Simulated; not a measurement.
Reactions of C$_{2}$H$_{5}$NSSi (`N[SiH2]C1=CS1`).

Gas-phase electronic energies from the program, PBE0-D4/def2-TZVP geometries. CCSD(T)/CBS is the MP2 limit (def2-TZVPP, def2-QZVPP) plus CCSD(T) − MP2 in def2-TZVPP, frozen cores. This one scheme is used for every species, atoms too. Functionals use def2-TZVPP. No spin–orbit coupling; open shells (•) take unrestricted orbitals. Spin–orbit coupling would lower the free atoms: a little for C, S, Si. Each species was taken in one conformer, which may not be the lowest.

```json
{"reaction": "`N[SiH2]C1=CS1` → 2 C• + 5 H• + N• + S• + Si•", "ωB97M-V (kcal/mol)": "866.9", "CCSD(T)/CBS(def2) (kcal/mol)": "862.0"}
{"reaction": "`N[SiH2]C1=CS1` + NH₃ → `NC1=CS1` + `N[SiH3]`", "ωB97M-V (kcal/mol)": "17.4", "CCSD(T)/CBS(def2) (kcal/mol)": "20.5"}
{"reaction": "`N[SiH2]C1=CS1` → `NC1=CS1` + `[SiH2]`", "ωB97M-V (kcal/mol)": "82.8", "CCSD(T)/CBS(def2) (kcal/mol)": "86.6"}
{"reaction": "`N[SiH2]C1=CS1` + H₂ → `[SiH3]C1=CS1` + NH₃", "ωB97M-V (kcal/mol)": "8.2", "CCSD(T)/CBS(def2) (kcal/mol)": "8.2"}
{"reaction": "`N[SiH2]C1=CS1` + `CC` → `CCC1=CS1` + `N[SiH3]`", "ωB97M-V (kcal/mol)": "12.5", "CCSD(T)/CBS(def2) (kcal/mol)": "13.3"}
{"reaction": "`N[SiH2]C1=CS1` + HCl → `Cl[SiH2]C1=CS1` + NH₃", "ωB97M-V (kcal/mol)": "-10.0", "CCSD(T)/CBS(def2) (kcal/mol)": "-10.1"}
```

Largest T1 diagnostic: 0.014, for `[SiH2]`.

Wall times of runs on species here (2 to 11 atoms): PBE0-D4/def2-TZVPP single point (11 runs), 0.05 to 5.5 s each; wB97M-V/def2-TZVPP single point (11 runs), 0.15 to 20 s each; CCSD(T)/def2-QZVPP single point (6 runs), 0.15 s to 4.8 min each; MP2/def2-QZVPP single point (5 runs), 14 to 35 s each. They ran on 2 to 4 threads of various AMD EPYC and Arm Neoverse processors (where recorded). Some hosts were shared, and the program was a development build.
